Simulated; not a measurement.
Results of a calculation; reference values are marked as such.
All-electron atom: Cu2+ in [Ne] 3s2 3p5 3d10 (not the ground configuration). Code: a radial shooting solver on a logarithmic mesh with Libxc functionals. Model: scalar-relativistic Kohn-Sham, MS2 meta-GGA, spin-polarised, spherical densities, finite nucleus; open shells are filled with parallel spins first; meta-GGA in the generalised Kohn-Sham scheme; Fermi nuclear charge, rms radius 3.8823 fm.

Normalised radial functions P(r) = r R(r), r in bohr:

```
   r/bohr * 3p up (the largest magnitude, 1.24, reaches the edge; | marks zero)
 0.005793                             *
 0.007423                             *
 0.009437                             *
    0.012                             |*
  0.01525                             |*
  0.01954                             | *
  0.02484                             |  *
  0.03158                             |   *
  0.04015                             |    *
  0.05145                             |      *
  0.06541                             |         *
  0.08315                             |           *
   0.1057                             |             *
   0.1355                             |             *
   0.1722                             |           *
   0.2189                             |     *
   0.2783                          *  |
   0.3566                *            |
   0.4533       *                     |
   0.5763  *                          |
   0.7326   *                         |
   0.9388         *                   |
    1.193                *            |
    1.517                       *     |
    1.929                          *  |
    2.472                            *|
    3.142                             *
```

3p up: eigenvalue -101.29 eV, 1 radial node at r = 0.260 bohr, <r> = 0.741 bohr, 90 % of the charge inside 1.14 bohr.

Time and hardware: the run behind this needed 0.13 s of wall time on one thread (processor not recorded).
